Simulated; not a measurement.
Exchange energies: the exact (Fock) value of the Kohn-Sham orbitals and density-functional approximations, as 100 (|E| - |E exact|)/|E exact|, negative where the magnitude is too small. Species: Au [Xe] 4f14 5d10 6s1; He [He]; Bk64+ [Ar] 3d10 4s2 4p3; Cn [Rn] 5f14 6d10 7s2. Method: non-relativistic Kohn-Sham, exchange-only B88, spin-polarised, spherical densities, point nucleus; computed with a radial shooting solver on a logarithmic mesh with Libxc functionals. Every spin shell is full or empty, so the densities are truly spherical. Functionals are evaluated on that one density, not self-consistently.

functional             Au        He     Bk64+        Cn
exact (hartree)  -338.019  -1.01216  -315.597  -595.205
LDA                 -3.78    -13.60     -4.87     -3.28
revPBE              -0.22     +0.74     -0.27     -0.29
PW91                +0.09     -0.43     -0.04     +0.01
PW86                -0.34     +1.20     -0.26     -0.52
WC                  -0.58     -2.88     -0.89     -0.56
AM05                -3.58    -10.33     -4.47     -3.14
G96                 +0.50     +0.65     +0.38     +0.45
EV93                -0.47     +5.45     -0.19     -0.61
APBE                +0.29     +0.90     +0.28     +0.15
TPSS                -0.38     +0.70     -0.38     -0.52
revTPSS             -0.86     +0.62     -1.00     -0.90
SCAN                +0.09     +0.72     +0.07     -0.06
Tao-Mo              -0.80     +0.96     -0.88     -0.84
MVS                 +0.10     +0.78     -0.08     0.00

Timing: 4 timed runs behind this took 0.07 to 0.39 s of wall time each, on one thread (processor not recorded).
